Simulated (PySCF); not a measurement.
## Static response to an electric field

C₆H₇BF₃NS.
Cartesian coordinates in Å at the PBE0-D3(BJ)/def2-SVP level; atoms count from 1:
```xyz
19
C6H7BF3NS angstrom
F      3.7814    0.8577    1.0465
C      3.3131   -0.0014    0.1448
F      4.3586   -0.5307   -0.4895
F      2.7421   -1.0038    0.8510
S      2.2030    0.7428   -1.0554
B      0.8233    1.4238    0.0612
N     -0.4451    0.4298    0.0714
C     -1.6711    0.9694    0.1294
C     -2.8125    0.1869    0.2112
C     -2.6776   -1.1995    0.2289
C     -1.4003   -1.7490    0.1649
C     -0.3039   -0.9029    0.0839
H      1.1965    1.5283    1.2136
H      0.4195    2.4676   -0.4157
H     -1.7033    2.0599    0.1032
H     -3.7915    0.6665    0.2518
H     -3.5581   -1.8433    0.2883
H     -1.2415   -2.8283    0.1744
H      0.7215   -1.2689    0.0216
```

Level: wB97X-D/def2-SVPD (PySCF), static field, nuclei fixed, core orbitals frozen in the response. The polarisability tensor in these axes (au):

```
x   145.83   4.35  -4.44
y     4.35 116.27  -1.42
z    -4.44  -1.42  82.55
```

Q: Give the principal values, the mean and the anisotropy Δα = √{½[(α1 − α2)² + (α2 − α3)² + (α1 − α3)²]}.

A: Principal values 82.20, 115.66 and 146.79 au; mean 114.88 au = 17.02 Å³ = 18.94 × 10⁻⁴⁰ C²·m²/J; Δα = 55.95 au (49 % of the mean).

Q: What is the dipole moment, and where does it point?

A: (-8.25, -2.68, 0.58) D, 8.69 D in size, pointing from the negative to the positive side. Measured along this direction, the outermost atoms are F3 at the negative end and H17 at the positive end.

Q: How large is μ²/3kT at 298 K beside α?

A: In Gaussian units μ²/3kT = 612.23 Å³ against 17.02 Å³, a ratio of 35.96; the Debye molar polarisation (4π/3)N_A(α + μ²/3kT) is 1587.3 cm³/mol, leaving out the vibrational part.

Q: Traceless (Buckingham) quadrupole moment about the centre of nuclear charge: eigenvalues?

A: -13.34, -1.65, 14.99 D·Å. The values depend on the origin, since the dipole doesn't vanish. The electronic extent ⟨r²⟩ about the same centre is 2740 bohr², a root-mean-square distance of 2.80 Å for the 98 electrons.

Q: Give the principal axes and the span of the nuclei along them.

A: Largest value along (0.99, 0.14, -0.07), where the nuclei span 8.06 Å; middle along (-0.15, 0.99, -0.02), 5.01 Å; least along (0.07, 0.03, 1.00), 2.22 Å. The response follows the extents in order.

Q: Refractivity n − 1 of an ideal gas of it at 400 K and 1 atm, from the electronic α?

A: N = p/kT = 1.8347 × 10¹⁹ cm⁻³, so n − 1 = 2π × N × 17.02 × 10⁻²⁴ cm³ = 1963 × 10⁻⁶ at long wavelengths.

Q: Sum over states: ᾱ = Σ f/ω², ω in Eh. What share falls to these 10 lowest TDDFT singlets (eV, f)? 4.44, 0.0010; 5.28, 0.0036; 5.40, 0.1339; 5.45, 0.0424; 6.15, 0.0017; 6.25, 0.0005; 6.34, 0.0756; 6.62, 0.0649; 6.90, 0.0143; 7.05, 0.0096.

A: They add up to 7.49 au, 6.5 % of the 114.88 au; the largest single term is 3.40 au, from the state at 5.40 eV. Terms in order: 0.04, 0.09, 3.40, 1.06, 0.03, 0.01, 1.39, 1.10, 0.22, 0.14 au. Higher excitations give the rest. The strengths listed sum to 0.347.

One conformer (not necessarily the lowest) at the PBE0-D3(BJ)/def2-SVP geometry, without solvent, vibrations or thermal averaging.

The pairwise dispersion term of wB97X-D wasn't added to the energies; at a given geometry it leaves orbitals and properties as they are.

The TDDFT wB97X-D/def2-SVPD run behind this (19 atoms in its input) took 1.9 min on one thread of Arm Neoverse V2, with a peak memory of 1.6 GiB. The host was shared with other jobs, which can slow a run.
